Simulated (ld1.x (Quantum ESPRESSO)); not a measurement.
Wu–Cohen ultrasoft dataset for europium, scalar-relativistic all-electron reference.

The input file (ld1.x (Quantum ESPRESSO) 7.5):

```
&input
   title='Eu', zed=63., rel=1, dft='WC', iswitch=3,
   config='[Xe] 4f7 5d0 6s2 6p0',
   nld=4, rlderiv=3.50, eminld=-5.0, emaxld=5.0, deld=0.02
 /
 &inputp
   pseudotype=3, tm=.true., lloc=-2, rcloc=2.85,
   nlcc=.true., new_core_ps=.true.,
   which_augfun='PSQ', rmatch_augfun=1.00,
   file_pseudopw='Eu.UPF', file_wfcaegen='ae.wfc', file_wfcncgen='nc.wfc', file_beta='beta', file_chi='chi', file_wfcusgen='us.wfc'
 /
8
5S  1  0   2.00   0.00  1.80  2.10  0.0
6S  2  0   2.00   0.00  1.80  2.10  0.0
5P  2  1   6.00   0.00  2.75  3.20  0.0
6P  3  1   0.00   0.00  2.75  3.20  0.0
5D  3  2   0.00   0.00  2.45  2.90  0.0
5D  3  2   0.00   1.00  2.45  2.90  0.0
4F  4  3   7.00   0.00  1.05  1.45  0.0
4F  4  3   0.00   1.30  1.05  1.45  0.0
 &test
   configts(1)='4f7 5s2 5p6 5d0 6s2 6p0'
 /
```

Command:

```bash
ld1.x < Eu.in > Eu.out
```

The program printed (shortened: banner, matrices, multipoles, cross overlaps and the repeated all-electron block are left out):

```
Program LD1 v.7.5
     --------------------------- All-electron run ----------------------------

     Eu
     scalar relativistic calculation

     atomic number is 63.00
     dft =WC   lsd =0 sic =0 latt =0  beta=0.20 tr2=1.0E-14
     Exchange-correlation= WC
                           (   1   4  11   4   0   0   0)
     mesh =1261 r(mesh) = 100.16965 a.u. xmin = -7.00 dx = 0.01250
     1 Ry =  13.60569312 eV, c = 137.03599908

     n l     nl                  e(Ry)          e(Ha)          e(eV)
     1 0     1S 1( 2.00)     -3554.8671     -1777.4336    -48366.4314
     2 0     2S 1( 2.00)      -583.7446      -291.8723     -7942.2496
     2 1     2P 1( 6.00)      -520.1460      -260.0730     -7076.9473
     3 0     3S 1( 2.00)      -128.4422       -64.2211     -1747.5448
     3 1     3P 1( 6.00)      -108.6504       -54.3252     -1478.2640
     4 0     4S 1( 2.00)       -25.4860       -12.7430      -346.7552
     4 1     4P 1( 6.00)       -18.9751        -9.4875      -258.1691
     3 2     3D 1(10.00)       -82.1734       -41.0867     -1118.0265
     5 0     5S 1( 2.00)        -3.2844        -1.6422       -44.6860
     5 1     5P 1( 6.00)        -1.7480        -0.8740       -23.7822
     4 2     4D 1(10.00)        -9.9047        -4.9524      -134.7605
     4 3     4F 1( 7.00)        -0.2016        -0.1008        -2.7434
     5 2     5D 1( 0.00)        -0.1155        -0.0578        -1.5721
     6 0     6S 1( 2.00)        -0.2677        -0.1339        -3.6424
     6 1     6P 1( 0.00)        -0.0857        -0.0429        -1.1664

     final scf error:  2.8E-15 reached in  31 iterations

     Etot =  -21686.243504 Ry,  -10843.121752 Ha, -295056.374106 eV

     Ekin =   23234.567350 Ry,   11617.283675 Ha,  316122.393214 eV
     Encl =  -52863.428058 Ry,  -26431.714029 Ha, -719243.579588 eV
     Eh   =    8424.719737 Ry,    4212.359869 Ha,  114624.151395 eV
     Exc  =    -482.102534 Ry,    -241.051267 Ha,   -6559.339127 eV

     normalization and overlap integrals

     s(1S/1S) =  1.000000  <r> =   0.0223  <r2> =    0.0007  r(max) =   0.0142
     s(2S/2S) =  1.000000  <r> =   0.0951  <r2> =    0.0107  r(max) =   0.0806
     s(2P/2P) =  1.000000  <r> =   0.0839  <r2> =    0.0086  r(max) =   0.0652
     s(3S/3S) =  1.000000  <r> =   0.2496  <r2> =    0.0712  r(max) =   0.2275
     s(3P/3P) =  1.000000  <r> =   0.2481  <r2> =    0.0713  r(max) =   0.2247
     s(4S/4S) =  1.000000  <r> =   0.5661  <r2> =    0.3617  r(max) =   0.5256
     s(4P/4P) =  1.000000  <r> =   0.5994  <r2> =    0.4087  r(max) =   0.5526
     s(3D/3D) =  1.000000  <r> =   0.2260  <r2> =    0.0600  r(max) =   0.1839
     s(5S/5S) =  1.000000  <r> =   1.3804  <r2> =    2.1459  r(max) =   1.2298
     s(5P/5P) =  1.000000  <r> =   1.6304  <r2> =    3.0290  r(max) =   1.4111
     s(4D/4D) =  1.000000  <r> =   0.6542  <r2> =    0.4969  r(max) =   0.5737
     s(4F/4F) =  1.000001  <r> =   0.9776  <r2> =    1.3484  r(max) =   0.5956
     s(5D/5D) =  1.000000  <r> =   3.3440  <r2> =   14.1588  r(max) =   2.1584
     s(6S/6S) =  1.000000  <r> =   4.2356  <r2> =   20.3825  r(max) =   3.6034
     s(6P/6P) =  1.000000  <r> =   5.9648  <r2> =   41.1254  r(max) =   4.8640

     ------------------------ End of All-electron run ------------------------

     --------------------- Generating US pseudopotential ---------------------

      Generating local potential from pseudized AE potential:
      Matching radius rcloc =   2.8500
      Enforcing V''(0)=0 (lloc=-2)

      Local pseudo, rcloc= 2.877 Estimated cut-off energy=     4.22 Ry

      Computing core charge for nlcc:

       r > 0.87 : true rho core
      Core charge pseudized with two Bessel functions
      Integrated core pseudo-charge :  25.60
      Wfc-us  5S rcutus= 2.079  Estimated cut-off energy=    12.53 Ry
      Wfc-us  6S rcutus= 2.079  Estimated cut-off energy=    24.73 Ry
      Wfc-us  5P rcutus= 3.180  Estimated cut-off energy=     8.72 Ry
      Wfc-us  6P rcutus= 3.180  Estimated cut-off energy=    16.38 Ry
      Wfc-us  5D rcutus= 2.877  Estimated cut-off energy=    13.65 Ry
      Wfc-us  5D rcutus= 2.877  Estimated cut-off energy=    22.03 Ry
      Wfc-us  4F rcutus= 1.465  Estimated cut-off energy=    73.89 Ry
      Wfc-us  4F rcutus= 1.465  Estimated cut-off energy=   118.35 Ry

     Q pseudized with Bessel functions
     Expected ecutrho=     625.9511 due to l1=  3   l2=  3

     ------------------- End of pseudopotential generation -------------------

     Computing logarithmic derivative in   3.49256
     Computing logarithmic derivative in   3.49256
     Computing the partial wave expansion
     R is outside the sphere for l=    0 j= 0.00
     R is outside the sphere for l=    0 j= 0.00
     R is outside the sphere for l=    1 j= 0.00
     R is outside the sphere for l=    1 j= 0.00
     R is outside the sphere for l=    2 j= 0.00
     R is outside the sphere for l=    2 j= 0.00
     R is outside the sphere for l=    3 j= 0.00
     R is outside the sphere for l=    3 j= 0.00

     ---------------------- Testing the pseudopotential ----------------------

     Eu
     scalar relativistic calculation

     atomic number is 63.00   valence charge is 17.00
     dft =WC   lsd =0 sic =0 latt =0  beta=0.20 tr2=1.0E-14
     mesh =1261 r(mesh) = 100.16965 xmin = -7.00 dx = 0.01250

     n l     nl             e AE (Ry)        e PS (Ry)    De AE-PS (Ry)
     4 3     4F   1( 7.00)       -0.20164       -0.20160       -0.00003
     1 0     5S   1( 2.00)       -3.28436       -3.28433       -0.00003
     2 1     5P   1( 6.00)       -1.74796       -1.74794       -0.00002
     3 2     5D   1( 0.00)       -0.11555       -0.11554       -0.00001
     2 0     6S   1( 2.00)       -0.26771       -0.26771       -0.00000
     3 1     6P   1( 0.00)       -0.08573       -0.08572       -0.00000

     eps = 2.1E-15  iter = 11

     Etot =  -21686.243504 Ry,  -10843.121752 Ha, -295056.374106 eV
     Etotps =  -288.133160 Ry,    -144.066580 Ha,   -3920.251358 eV

     Ekin =      47.203493 Ry,      23.601746 Ha,     642.236235 eV
     Encl =    -361.583478 Ry,    -180.791739 Ha,   -4919.593845 eV
     Ehrt =     182.561730 Ry,      91.280865 Ha,    2483.878871 eV
     Ecxc =    -126.344946 Ry,     -63.172473 Ha,   -1719.010562 eV
     (Ecc =     -90.325432 Ry,     -45.162716 Ha,   -1228.940112 eV)
     Epseu=     -29.969958 Ry,     -14.984979 Ha,    -407.762057 eV

     ---------------------- End of pseudopotential test ----------------------
```

Generation and configuration tests took about 2 s on one core of a shared server CPU.

Transferability test of the new file with ld1.x, input:

```
&input
   title='Eu', zed=63., rel=1, dft='WC', iswitch=2,
   config='[Xe] 4f7 5d0 6s2 6p0'
 /
 &test
   file_pseudo='Eu.UPF', nconf=8,
   configts(1)='4f7 5s2 5p6 5d0 6s2 6p0',
   configts(2)='4f7 5s2 5p6 5d0 6s1 6p0',
   configts(3)='4f7 5s2 5p6 5d0 6s0 6p0',
   configts(4)='4f6 5s2 5p6 5d0 6s0 6p0',
   configts(5)='4f7 5s2 5p6 5d0 6s0 6p1',
   configts(6)='4f7 5s2 5p6 5d0 6s0 6p2',
   configts(7)='4f7 5s2 5p6 5d1 6s0 6p0',
   configts(8)='4f8 5s2 5p6 5d0 6s0 6p0'
 /
```

```bash
ld1.x < Eu.test.in > Eu.test.out
```

Pseudopotential blocks of its output, shortened (energy terms left out):

```
     ---------------------- Testing the pseudopotential ----------------------

     n l     nl             e AE (Ry)        e PS (Ry)    De AE-PS (Ry)
     4 3     4F   1( 7.00)       -0.20164       -0.20160       -0.00003
     1 0     5S   1( 2.00)       -3.28436       -3.28433       -0.00003
     2 1     5P   1( 6.00)       -1.74796       -1.74794       -0.00002
     3 2     5D   1( 0.00)       -0.11555       -0.11554       -0.00001
     2 0     6S   1( 2.00)       -0.26771       -0.26771       -0.00000
     3 1     6P   1( 0.00)       -0.08573       -0.08572       -0.00000

     eps = 2.1E-15  iter = 11

     Etot =  -21686.243504 Ry,  -10843.121752 Ha, -295056.374108 eV
     Etotps =  -288.133160 Ry,    -144.066580 Ha,   -3920.251358 eV

     ---------------------- End of pseudopotential test ----------------------

          ---------------------- Testing the pseudopotential ----------------------

     n l     nl             e AE (Ry)        e PS (Ry)    De AE-PS (Ry)
     4 3     4F   1( 7.00)       -0.65736       -0.65623       -0.00113
     1 0     5S   1( 2.00)       -3.74543       -3.74518       -0.00025
     2 1     5P   1( 6.00)       -2.20800       -2.20812        0.00013
     3 2     5D   1( 0.00)       -0.52335       -0.52334       -0.00001
     2 0     6S   1( 1.00)       -0.62183       -0.62183       -0.00000
     3 1     6P   1( 0.00)       -0.38537       -0.38536       -0.00001

     eps = 1.9E-15  iter = 17

     Etot =  -21685.801203 Ry,  -10842.900601 Ha, -295050.356292 eV
     Etotps =  -287.690696 Ry,    -143.845348 Ha,   -3914.231323 eV
     dEtot_ae =       0.442301 Ry
     dEtot_ps =       0.442464 Ry,   Delta E=      -0.000163 Ry

     ---------------------- End of pseudopotential test ----------------------

          ---------------------- Testing the pseudopotential ----------------------

     n l     nl             e AE (Ry)        e PS (Ry)    De AE-PS (Ry)
     4 3     4F   1( 7.00)       -1.18898       -1.18697       -0.00201
     1 0     5S   1( 2.00)       -4.28333       -4.28300       -0.00033
     2 1     5P   1( 6.00)       -2.74129       -2.74161        0.00032
     3 2     5D   1( 0.00)       -0.99720       -0.99727        0.00007
     2 0     6S   1( 0.00)       -1.01571       -1.01579        0.00008
     3 1     6P   1( 0.00)       -0.71917       -0.71930        0.00013

     eps = 6.8E-16  iter = 18

     Etot =  -21684.987648 Ry,  -10842.493824 Ha, -295039.287314 eV
     Etotps =  -286.876835 Ry,    -143.438418 Ha,   -3903.158186 eV
     dEtot_ae =       1.255856 Ry
     dEtot_ps =       1.256325 Ry,   Delta E=      -0.000469 Ry

     ---------------------- End of pseudopotential test ----------------------
```

The test run then stopped with an error in chargeps: “negative rho”.
